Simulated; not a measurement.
Results of a calculation; reference values are marked as such.
All-electron atom: Np in [Rn] 5f4 6d1 7s1.5 7p0.5 (fractional occupations, a model configuration). Code: a radial shooting solver on a logarithmic mesh with Libxc functionals. Model: scalar-relativistic Kohn-Sham, SOGGA, spin-unpolarised, spherical densities, finite nucleus; Fermi nuclear charge, rms radius 5.7436 fm.

Normalised radial functions P(r) = r R(r), r in bohr:

```
   r/bohr * 5d, o 7s (the largest magnitude, 1.25, reaches the edge; | marks zero, & curves that meet)
 0.001729                             *o
 0.002045                             *o
 0.002419                             *o
 0.002839                             *o
 0.003359                             *o
 0.003973                             *o
   0.0047                             *o
  0.00556                             *o
 0.006577                             *o
 0.007718                             *o
  0.00913                             *o
   0.0108                             *o
  0.01278                             &
  0.01511                             o*
  0.01788                             o*
  0.02115                            o|*
  0.02482                            o| *
  0.02936                            o|  *
  0.03473                            o|   *
  0.04108                            o|    *
   0.0486                            o|      *
  0.05749                             o        *
  0.06746                             o         *
   0.0798                             |o         *
   0.0944                             | o       *
   0.1117                             | o      *
   0.1321                             |o   *
   0.1563                            *o
   0.1834                       *    o|
   0.2169                 *         o |
   0.2566              *           o  |
   0.3035               *           o |
   0.3591                    *        o
   0.4248                             |* o
   0.4985                             |   o      *
   0.5897                             |  o                 *
   0.6975                             |o                        *
   0.8251                           o |                          *
   0.9761                        o    |                       *
    1.155                       o     |                 *
    1.366                        o    |          *
    1.603                           o |      *
    1.896                             |  &
    2.243                             |*     o
    2.653                             *          o
    3.139                             *           o
    3.713                             *           o
    4.357                             *          o
    5.154                             *       o
    6.097                             *     o
    7.212                             *  o
    8.532                             * o
    10.09                             *o
    11.84                             &
    14.01                             &
    16.57                             &
    19.61                             &
```

5d: eigenvalue -105.30 eV, 2 radial nodes at r = 0.154, 0.419 bohr, <r> = 0.862 bohr, 90 % of the charge inside 1.25 bohr. 7s: eigenvalue -4.703 eV, 6 radial nodes at r = 0.0151, 0.0622, 0.160, 0.350, 0.742, 1.71 bohr, <r> = 3.95 bohr, 90 % of the charge inside 5.78 bohr.

Time and hardware: the calculation behind this took 0.28 s of wall time on one thread (processor not recorded).
